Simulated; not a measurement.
Results of a calculation; reference values are marked as such.
The fermium ion Fm4+, configuration [Rn] 5f10.

Level of theory: scalar-relativistic Kohn-Sham, revPBE, spin-polarised, spherical densities, finite nucleus; open shells are filled with parallel spins first (spin-orbit coupling, left out, can overturn this in heavy ions); Fermi nuclear charge, rms radius 5.89 fm (estimated from 0.836 A^(1/3) + 0.57 fm) (a radial shooting solver on a logarithmic mesh with Libxc functionals).

Energy parts (eV):
| part | energy |
|---|---|
| total | -943968.19 |
| kinetic | 1153380.75 |
| electron-nucleus | -2425012.59 |
| Hartree | 342614.38 |
| exchange-correlation | -14950.72 |

Orbitals (lengths in bohr, moments of r in powers of bohr; r(90%) holds 90 % of the orbital's charge):
| orbital | occ. | eigenvalue (eV) | r(90%) | <r> | <r^2> |
|---|---|---|---|---|---|
| 1s down | 1 | -142610.7 | 0.0224 | 0.01200 | 0.0002050 |
| 1s up | 1 | -142610.7 | 0.0224 | 0.01200 | 0.0002050 |
| 2s up | 1 | -27597.90 | 0.0790 | 0.05032 | 0.003026 |
| 2s down | 1 | -27597.88 | 0.0790 | 0.05032 | 0.003026 |
| 2p up | 3 | -22194.64 | 0.0789 | 0.04811 | 0.002844 |
| 2p down | 3 | -22194.62 | 0.0789 | 0.04811 | 0.002844 |
| 3s up | 1 | -7185.329 | 0.191 | 0.1301 | 0.01943 |
| 3s down | 1 | -7184.708 | 0.191 | 0.1301 | 0.01943 |
| 3p up | 3 | -5713.438 | 0.204 | 0.1364 | 0.02161 |
| 3p down | 3 | -5712.773 | 0.204 | 0.1364 | 0.02161 |
| 3d up | 5 | -4596.349 | 0.193 | 0.1247 | 0.01815 |
| 3d down | 5 | -4595.823 | 0.193 | 0.1246 | 0.01814 |
| 4s up | 1 | -1951.429 | 0.399 | 0.2794 | 0.08806 |
| 4s down | 1 | -1951.043 | 0.399 | 0.2794 | 0.08807 |
| 4p up | 3 | -1472.197 | 0.439 | 0.3047 | 0.1054 |
| 4p down | 3 | -1471.884 | 0.439 | 0.3047 | 0.1054 |
| 4d up | 5 | -1046.573 | 0.464 | 0.3149 | 0.1139 |
| 4d down | 5 | -1046.218 | 0.464 | 0.3148 | 0.1139 |
| 4f up | 7 | -616.2855 | 0.467 | 0.3046 | 0.1077 |
| 4f down | 7 | -615.7007 | 0.467 | 0.3046 | 0.1077 |
| 5s up | 1 | -485.8980 | 0.798 | 0.5669 | 0.3592 |
| 5s down | 1 | -484.0643 | 0.797 | 0.5662 | 0.3582 |
| 5p up | 3 | -332.3274 | 0.912 | 0.6428 | 0.4635 |
| 5p down | 3 | -329.9978 | 0.911 | 0.6418 | 0.4621 |
| 5d up | 5 | -186.4130 | 1.07 | 0.7402 | 0.6214 |
| 5d down | 5 | -183.7413 | 1.07 | 0.7393 | 0.6203 |
| 6s up | 1 | -106.0735 | 1.72 | 1.220 | 1.657 |
| 6s down | 1 | -103.8585 | 1.74 | 1.227 | 1.677 |
| 6p up | 3 | -68.2129 | 2.14 | 1.497 | 2.508 |
| 6p down | 3 | -66.6755 | 2.16 | 1.512 | 2.556 |
| 5f up | 7 | -52.6558 | 1.59 | 1.018 | 1.232 |
| 5f down | 3 | -50.0764 | 1.61 | 1.029 | 1.265 |
| 6d up | 0 | -35.5203 | 3.07 | 2.093 | 4.946 |
| 6d down | 0 | -34.7959 | 3.11 | 2.124 | 5.093 |
| 7s up | 0 | -34.3578 | 3.81 | 2.720 | 8.183 |
| 7s down | 0 | -33.9519 | 3.84 | 2.743 | 8.321 |

The highest occupied level is 5f down at -50.076 eV. Summed over all electrons, <r^2> = 44.48 bohr^2, which gives a Langevin (diamagnetic) susceptibility term of -35.2 x 10^-6 cm^3/mol. Spin moment in Bohr magnetons: 4. The density falls to 0.001 e/bohr^3 at r = 3.16 bohr.

Time and hardware: the calculation behind this took 0.46 s (wall time) on one thread (processor not recorded).
